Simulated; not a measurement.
Question: Fr3+, configuration [Hg] 6p4. All-electron calculation, scalar-relativistic Kohn-Sham, PBE, spin-polarised, spherical densities, finite nucleus; open shells are filled with parallel spins first (spin-orbit coupling, left out, can overturn this in heavy ions); Fermi nuclear charge, rms radius 5.6951 fm. Program: a radial shooting solver on a logarithmic mesh with Libxc functionals. Some entries of the table are withheld. Estimate them.

| orbital | occ. | eigenvalue (eV) | <r> (bohr) | <1/r> (bohr^-1) |
|---|---|---|---|---|
| 1s up | 1 | -101337.2 | 0.01480 | 111.3 |
| 1s down | 1 | -101337.1 | 0.01480 | 111.3 |
| 2s up | 1 | -18563.68 | 0.06222 | 26.21 |
| 2s down | 1 | -18563.65 | 0.06222 | 26.21 |
| 2p up | 3 | -15704.31 | 0.05719 | 22.50 |
| 2p down | 3 | -15704.27 | 0.05719 | 22.50 |
| 3s up | 1 | -4600.583 | 0.1605 | 9.697 |
| 3s down | 1 | -4600.546 | 0.1605 | 9.697 |
| 3p up | 3 | -3794.245 | 0.1635 | 8.639 |
| 3p down | 3 | -3794.204 | 0.1635 | 8.639 |
| 3d up | 5 | -3032.103 | 0.1484 | 8.065 |
| 3d down | 5 | -3032.064 | 0.1484 | 8.065 |
| 4s up | 1 | -1134.330 | 0.3502 | 4.207 |
| 4s down | 1 | -1134.268 | 0.3502 | 4.207 |
| 4p up | 3 | -870.2636 | 0.3751 | 3.747 |
| 4p down | 3 | -870.1988 | 0.3751 | 3.747 |
| 4d up | 5 | -583.5560 | 0.3913 | 3.380 |
| 4d down | 5 | -583.4836 | 0.3913 | 3.381 |
| 4f up | 7 | -272.3433 | 0.3971 | 3.019 |
| 4f down | 7 | -272.2641 | 0.3971 | 3.019 |
| 5s up | 1 | -249.5433 | 0.7498 | 1.841 |
| 5s down | 1 | -249.3725 | 0.7498 | 1.841 |
| 5p up | 3 | -171.5141 | 0.8471 | 1.589 |
| 5p down | 3 | -171.3467 | 0.8466 | 1.590 |
| 5d up | 5 | -85.4791 | 1.031 | 1.274 |
| 5d down | 5 | -85.1606 | 1.027 | 1.279 |
| 6s up | 1 | -55.2473 | 1.712 | 0.7583 |
| 6s down | 1 | -53.7863 | 1.703 | 0.7647 |
| 6p up | 3 | -37.5542 | 2.069 | 0.6164 |
| 6p down | 1 | -35.9006 | 2.078 | 0.6157 |
| 7s up | 0 | -19.3365 | 3.662 | 0.3493 |
| 7s down | 0 | -18.6423 | 3.713 | 0.3432 |
| 5f up | 0 | -16.9948 | 2.129 | (1) |
| 5f down | 0 | -15.7671 | 2.150 | (2) |

Answer: 
(1) 5f up <1/r> (bohr^-1): 0.6187
(2) 5f down <1/r> (bohr^-1): 0.6206

The run behind this took 0.35 s (wall time) on one thread (processor not recorded).
